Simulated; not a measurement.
Results of a calculation; reference values are marked as such.
The radon ion Rn33+, 53 electrons, occupied as [Kr] 4d10 4f7. Code: a radial shooting solver on a logarithmic mesh with Libxc functionals. Model: Dirac Kohn-Sham, BLYP, spin-unpolarised, spherical densities, finite nucleus; open shells fill j = l - 1/2 first; Fermi nuclear charge, rms radius 5.6915 fm.

Normalised radial functions P(r) = r R(r) (large component), r in bohr:

r	4d5/2	4f7/2
0.001208	0.0000	0.0000
0.001535	0.0001	0.0000
0.001967	0.0002	0.0000
0.002501	0.0004	0.0000
0.003179	0.0007	0.0000
0.004074	0.0014	0.0000
0.005179	0.0028	0.0000
0.006584	0.0054	0.0001
0.00837	0.0104	0.0001
0.01073	0.0202	0.0003
0.01363	0.0376	0.0008
0.01733	0.0687	0.0019
0.02221	0.1243	0.0046
0.02824	0.2128	0.0106
0.0359	0.3487	0.0236
0.046	0.5466	0.0520
0.05848	0.7826	0.1069
0.07434	1.0131	0.2083
0.09526	1.1378	0.3879
0.1211	1.0038	0.6548
0.154	0.5059	1.0083
0.1973	-0.3527	1.4046
0.2508	-1.2468	1.6991
0.3188	-1.7999	1.7671
0.4086	-1.7430	1.5236
0.5194	-1.2036	1.0590
0.6603	-0.5808	0.5609
0.8461	-0.1750	0.2016
1.076	-0.0324	0.0480

4d5/2: eigenvalue -1561.7 eV, 1 radial node at r = 0.180 bohr, <r> = 0.375 bohr, 90 % of the charge inside 0.549 bohr. 4f7/2: eigenvalue -1275.1 eV, 0 radial nodes, <r> = 0.357 bohr, 90 % of the charge inside 0.539 bohr.

Run time: the calculation behind this took 0.1 s of wall time on one thread (processor not recorded).
